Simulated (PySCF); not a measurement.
Gas-phase reaction: 2 SnF4 + 2 Cl + H2 → 2 SnHF3 + 2 ClF

Method: PySCF energies (xtb for GFN2) plus ideal-gas RRHO corrections (1 bar). † marks an energy on the PBE0/def2-TZVP geometry and frequencies; other levels use their own. MP2 and CCSD(T) freeze the core. Open shells (unrestricted): Cl (multiplicity 2, electronic degeneracy 6); the rest are closed-shell singlets. GFN2 has no spin-polarisation term. Spin-orbit splitting is ignored; it lowers the true energy and changes the entropy of Cl. Sn: scalar-relativistic def2 core potential, no spin-orbit coupling. SnHF3: computed as isolated molecules; such fragments, hydroxides, amides, oligomers or adducts are transient or little studied in the gas. MP2 isn't extrapolated to the basis-set limit; its ΔH°(298 K) is 290.0 kJ in def2-SVP and 233.4 kJ in def2-TZVPP. CCSD(T) isn't extrapolated to the basis-set limit; its ΔH°(298 K) is 261.2 kJ in def2-SVP and 223.4 kJ in def2-TZVPP. The harmonic model lacks anharmonicity and excited electronic states, which grow with temperature; levels with a mode under 35 cm⁻¹ are left out.

```json
[
 {"level": "BLYP/def2-TZVP†", "ΔE electronic, kJ": "177", "ΔH°(298 K), kJ": "177", "ΔS°(298 K), J/K": "-56", "ΔG°(1400 K), kJ": "272"},
 {"level": "CCSD(T)/def2-SVP†", "ΔE electronic, kJ": "262", "ΔH°(298 K), kJ": "261", "ΔS°(298 K), J/K": "-56", "ΔG°(1400 K), kJ": "356"},
 {"level": "GFN2-xTB", "ΔE electronic, kJ": "-70", "ΔH°(298 K), kJ": "-73", "ΔS°(298 K), J/K": "-83", "ΔG°(1400 K), kJ": "58"},
 {"level": "HF/def2-TZVP†", "ΔE electronic, kJ": "381", "ΔH°(298 K), kJ": "380", "ΔS°(298 K), J/K": "-56", "ΔG°(1400 K), kJ": "475"},
 {"level": "MP2/def2-TZVPP†", "ΔE electronic, kJ": "234", "ΔH°(298 K), kJ": "233", "ΔS°(298 K), J/K": "-56", "ΔG°(1400 K), kJ": "329"},
 {"level": "PBE/def2-TZVP†", "ΔE electronic, kJ": "148", "ΔH°(298 K), kJ": "147", "ΔS°(298 K), J/K": "-56", "ΔG°(1400 K), kJ": "243"},
 {"level": "PBE0/def2-SVP†", "ΔE electronic, kJ": "185", "ΔH°(298 K), kJ": "184", "ΔS°(298 K), J/K": "-56", "ΔG°(1400 K), kJ": "279"},
 {"level": "PBE0/def2-TZVP", "ΔE electronic, kJ": "184", "ΔH°(298 K), kJ": "183", "ΔS°(298 K), J/K": "-56", "ΔG°(1400 K), kJ": "278"},
 {"level": "r2SCAN/def2-TZVP†", "ΔE electronic, kJ": "205", "ΔH°(298 K), kJ": "204", "ΔS°(298 K), J/K": "-56", "ΔG°(1400 K), kJ": "299"},
 {"level": "LDA/def2-TZVP†", "ΔE electronic, kJ": "59", "ΔH°(298 K), kJ": "58", "ΔS°(298 K), J/K": "-56", "ΔG°(1400 K), kJ": "154"},
 {"level": "ωB97M-V/def2-TZVP†", "ΔE electronic, kJ": "182", "ΔH°(298 K), kJ": "181", "ΔS°(298 K), J/K": "-56", "ΔG°(1400 K), kJ": "276"}
]
```
ΔH° is lowest at GFN2-xTB and highest at HF/def2-TZVP†. No reference value is set beside these.
